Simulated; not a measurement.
SnCl(OMe)3 (C₃H₉ClO₃Sn), relaxed as a singlet with RKS PBE0-D4/def2-SVP, starting from the GFN2-xTB geometry. Force threshold 0.02 eV/Å.

In the def2 sets Sn takes a core potential; there is no spin–orbit coupling.

Start:

```
atom    x (Å)    y (Å)    z (Å)
 Sn1  -0.1834  -0.3592   0.1393
 Cl2  -1.1918  -2.3190   0.8490
  O3  -1.3137   1.2072   0.7489
  C4  -1.3822   1.6579   2.0749
  H5  -1.8468   0.9219   2.7352
  H6  -2.0133   2.5497   2.0376
  H7  -0.4040   1.9362   2.4712
  O8  -0.0491  -0.3853  -1.8813
  C9  -1.1334  -0.1803  -2.7458
 H10  -1.8744  -0.9800  -2.6724
 H11  -0.6999  -0.1895  -3.7494
 H12  -1.6200   0.7831  -2.5825
 O13   1.6698  -0.2446   0.9478
 C14   2.7764  -0.9684   0.4817
 H15   2.6630  -2.0424   0.6463
 H16   3.6208  -0.6053   1.0735
 H17   2.9820  -0.7818  -0.5739
```

```tsv
step	energy (eV)	largest force component (eV/Å)	SCF passes
1	-27728.5939	1.411	16
2	-27728.7965	0.228	20
3	-27728.8054	0.066	20
4	-27728.8096	0.027	20
5 (rejected)	-27728.7979	0.516	19
6	-27728.8170	0.019	20
7	-27728.8201	0.186	20
8	-27728.8234	0.114	21
9	-27728.8261	0.033	20
10	-27728.8272	0.065	20
11	-27728.8274	0.033	21
12	-27728.8276	0.007	15
```

Force components are those of the run's own axes.

End:

```csv
atom,x (Å),y (Å),z (Å)
Sn1,-0.005,-0.012,0.015
Cl2,-1.015,-2.007,0.725
O3,-1.036,1.505,0.702
C4,-1.395,1.583,2.061
H5,-1.903,0.671,2.422
H6,-2.097,2.425,2.174
H7,-0.525,1.777,2.714
O8,0.021,0.031,-1.944
C9,-1.147,-0.223,-2.687
H10,-1.637,-1.172,-2.402
H11,-0.858,-0.300,-3.748
H12,-1.888,0.591,-2.595
O13,1.830,0.061,0.701
C14,2.716,-1.015,0.498
H15,2.304,-1.979,0.849
H16,3.630,-0.809,1.078
H17,3.005,-1.127,-0.563
```

By distances, no bond broke or formed. The bond that changes most is Sn1–O3, from 2.03 to 1.96 Å (atoms count from 1).

The force fell under the threshold at step 6, but the optimiser went on and released 0.011 eV more. No frequencies were taken in this run, so the end may be a saddle point.

Run time 1.8 min (4 threads of Intel Xeon on a shared host), peak host memory 0.58 GiB.
